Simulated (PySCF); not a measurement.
**A survey of ¹⁷O NMR shifts**

In vacuum, relativity neglected, a single conformation, equivalent nuclei averaged. GIAO PBE0/pcSseg-1 shieldings; geometry from GFN2-xTB; PySCF.

Shieldings were converted by a linear fit to measured shifts: ¹⁷O (scatter 10.7 ppm rms, 12.2 ppm with the 3 outliers that the fit left out vs liquid water, solution or neat liquid). A few per cent of atoms miss by over 2 rms, more outside the fitted compound classes.

Q: Give the ¹⁷O shifts of `CO[Si@@H]([SiH3])NC(C)=O`, `COC[SiH2]N([SiH3])C=O`, `C=C(C)C1=C(F)[Si@@H](OC)C1`, `CC(=O)N(C)[SiH2]O[SiH3]`, `N[Si@@H]1OCC[SiH2]CO1`.

A: 
| compound | environment | δ (ppm) |
| --- | --- | --- |
| [CH3:1][O:2][Si@@H:3]([SiH3:4])[NH:5][C:6]([CH3:7])=[O:8] | O8: amide-type carbonyl oxygen | 359.8 |
| [CH3:1][O:2][Si@@H:3]([SiH3:4])[NH:5][C:6]([CH3:7])=[O:8] | O2: oxygen bonded to C, Si | -34.5 |
| [CH3:1][O:2][CH2:3][SiH2:4][N:5]([SiH3:6])[CH:7]=[O:8] | O8: amide-type carbonyl oxygen | 385.8 |
| [CH3:1][O:2][CH2:3][SiH2:4][N:5]([SiH3:6])[CH:7]=[O:8] | O2: ether oxygen | -41.0 |
| C=C(C)C1=C(F)[Si@@H](OC)C1 | oxygen bonded to C, Si | -16.3 |
| [CH3:1][C:2](=[O:3])[N:4]([CH3:5])[SiH2:6][O:7][SiH3:8] | O3: amide-type carbonyl oxygen | 335.2 |
| [CH3:1][C:2](=[O:3])[N:4]([CH3:5])[SiH2:6][O:7][SiH3:8] | O7: oxygen bonded to 2 Si | -6.6 |
| [NH2:1][Si@@H:2]1[O:3][CH2:4][CH2:5][SiH2:6][CH2:7][O:8]1 | O3: oxygen bonded to C, Si, in a 7-membered ring | 33.9 |
| [NH2:1][Si@@H:2]1[O:3][CH2:4][CH2:5][SiH2:6][CH2:7][O:8]1 | O8: oxygen bonded to C, Si, in a 7-membered ring | -10.8 |

In solution the two oxygens of a carboxylic acid give one averaged line by proton exchange, and hydrogen bonding shields acid and N–H amide carbonyl oxygens by tens of ppm; neither is in these numbers.

Timing: 5 timed runs behind this (PBE0/pcSseg-1 NMR shielding; inputs of 19 to 21 atoms) took 37 to 82 s of wall time each (median 70 s), on one thread of Arm Neoverse N1 or Arm Neoverse V1. The hosts were shared with other jobs.
